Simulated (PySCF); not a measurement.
Species: C2H7O3Si (doublet state).
Geometry (GFN2-xTB, Å), atoms numbered from 1 in this order:
```
atom  x, y, z in Å
O1    -1.8132   -0.2222    1.0751
C2    -1.5871    0.4810   -0.0878
O3    -2.6718    0.5399   -0.9262
C4    -0.2555    0.2705   -0.7632
O5     0.6574   -0.1679    0.1977
Si6    2.2708   -0.3216    0.0674
H7    -0.9449   -0.4885    1.4111
H8    -3.4484    0.2953   -0.4077
H9    -0.3429   -0.4780   -1.5712
H10    0.0814    1.2066   -1.2262
H11    2.6214   -1.2981   -0.9664
H12    2.5418   -0.7792    1.4205
H13    2.8868    0.9626   -0.2696
```

The hyperfine couplings belong to this conformer and change with its torsions.

Identity: `O[C](O)CO[SiH3]` [radical].

Computed, not measured: UKS B3LYP, pcH-1 on C H O Si, non-relativistic, mean-field spin-orbit, GIAO (PySCF). One conformer (not necessarily the lowest) at the GFN2-xTB geometry, without solvent, vibrations or thermal averaging. The geometry wasn't refined by DFT: couplings that depend on bond lengths, twists or pyramidal angles can differ widely from those at the functional's own minimum. The SCF solution wasn't tested for stability.

Problem. Predict the first-order ENDOR lines of H9/H10 and H7/H8 under fast tumbling at B = 340.9 mT (X band).

Solution. ν± = |νn ± a/2|, one line for each electron-spin manifold; νn = |g_N| × 7.62259 MHz/T × B.

```
nuclei  isotope     g_N  νn (MHz)  a_iso (MHz)  lower line (MHz)  upper line (MHz)
H9/H10       1H  5.5857     14.51        61.15             16.06             45.09
 H7/H8       1H  5.5857     14.51        -7.50             10.76             18.27
```

Problem. Which pairs are centred on the nuclear Larmor frequency, and which on half the coupling?

Solution. Centred on νn, since |a| < 2νn: H7/H8. Centred on |a|/2 and split by 2νn: H9/H10.

Class means assume fast exchange of nuclei equivalent by connectivity; if that motion is slow, each nucleus keeps its own coupling. The 1H value of +61.2 MHz is a mean of couplings from 45.2 to 77.1 MHz in this one geometry, not an average over conformers.

On an Arm Neoverse N1 with one thread, shared host with 64 logical CPUs at a one-minute load of 31, this took 69 s of wall time (with the writing of density and orbital grids) and 0.87 GiB of memory at its peak.
